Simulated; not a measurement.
CdMe(CCH) (C3H4Cd), relaxed as a singlet with RKS PBE0-D4/def2-SVP, starting from the GFN2-xTB geometry. Force threshold 0.02 eV/Å.

In the def2 sets Cd takes a core potential; there is no spin–orbit coupling.

Start:

| atom | x (Å) | y (Å) | z (Å) |
| --- | --- | --- | --- |
| Cd1 | 0.0033 | 0.0160 | 0.0168 |
| C2 | 2.1100 | -0.5186 | 0.0644 |
| H3 | 2.3184 | -1.2472 | 0.8469 |
| H4 | 2.7419 | 0.3489 | 0.2492 |
| H5 | 2.4232 | -0.9569 | -0.8835 |
| C6 | -2.0785 | 0.5040 | -0.0731 |
| C7 | -3.2467 | 0.7994 | -0.0926 |
| H8 | -4.2716 | 1.0544 | -0.1281 |

| step | energy (eV) | largest force component (eV/Å) | SCF passes |
| --- | --- | --- | --- |
| 1 | -7731.4551 | 2.830 | 27 |
| 2 | -7731.5724 | 0.206 | 32 |
| 3 | -7731.5757 | 0.053 | 33 |
| 4 | -7731.5758 | 0.036 | 25 |
| 5 | -7731.5759 | 0.001 | 33 |

Force components are those of the run's own axes.

End:

```xyz
8

Cd    0.016   -0.005   -0.001
C     2.049   -0.506    0.060
H     2.246   -1.237    0.859
H     2.664    0.386    0.252
H     2.370   -0.946   -0.896
C    -1.977    0.487   -0.059
C    -3.162    0.781   -0.092
H    -4.206    1.040   -0.122
```

By distances, no bond broke or formed. The bond that changes most is Cd1–C6, from 2.14 to 2.05 Å (atoms count from 1).

No frequencies were taken in this run, so the end may be a saddle point.

Hardware: 4 threads of AMD EPYC 7B13 on a shared host. Wall time 8 s.
